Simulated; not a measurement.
The numbers below are computed, except where a source is named.
The berkelium ion Bk4+, 93 electrons, occupied as [Rn] 5f7 (the NIST ground configuration). Code: a radial shooting solver on a logarithmic mesh with Libxc functionals. Model: scalar-relativistic Kohn-Sham, SOGGA, spin-unpolarised, spherical densities, finite nucleus; Fermi nuclear charge, rms radius 5.82 fm (estimated from 0.836 A^(1/3) + 0.57 fm).

Radial electron density D(r) = 4 pi r^2 rho(r):

```
   r/bohr * D(r) (the largest magnitude, 194, reaches the edge; | marks zero)
 0.001521 |             *
 0.001785 |               *
 0.002078 |                  *
 0.002419 |                     *
 0.002816 |                        *
 0.003305 |                            *
 0.003848 |                               *
 0.004479 |                                  *
 0.005256 |                                     *
 0.006119 |                                      *
 0.007124 |                                       *
  0.00836 |                                       *
 0.009732 |                                      *
  0.01133 |                                     *
   0.0133 |                                   *
  0.01548 |                                  *
  0.01802 |                                   *
  0.02115 |                                      *
  0.02462 |                                          *
  0.02866 |                                                *
  0.03363 |                                                    *
  0.03915 |                                                      *
  0.04558 |                                                    *
  0.05349 |                                                *
  0.06227 |                                            *
  0.07249 |                                           *
  0.08439 |                                              *
  0.09903 |                                                   *
   0.1153 |                                                    *
   0.1342 |                                               *
   0.1575 |                                      *
   0.1834 |                                 *
   0.2135 |                                  *
   0.2505 |                                      *
   0.2916 |                                     *
   0.3395 |                              *
   0.3984 |                     *
   0.4638 |               *
   0.5399 |             *
   0.6336 |            *
   0.7376 |          *
   0.8587 |        *
    1.008 |      *
    1.173 |    *
    1.366 |   *
    1.603 |  *
    1.866 | *
    2.172 |*
    2.529 *
    2.967 *
    3.454 *
    4.022 *
    4.719 *
```

D(r) has 4 maxima, at r = 0.00772, 0.0392, 0.110, 0.269 bohr, and minima at 0.0159, 0.0691, 0.192 bohr, inside which lie 1.82, 10.76, 30.15 electrons.

The calculation behind this took 0.23 s of wall time on one thread (processor not recorded).
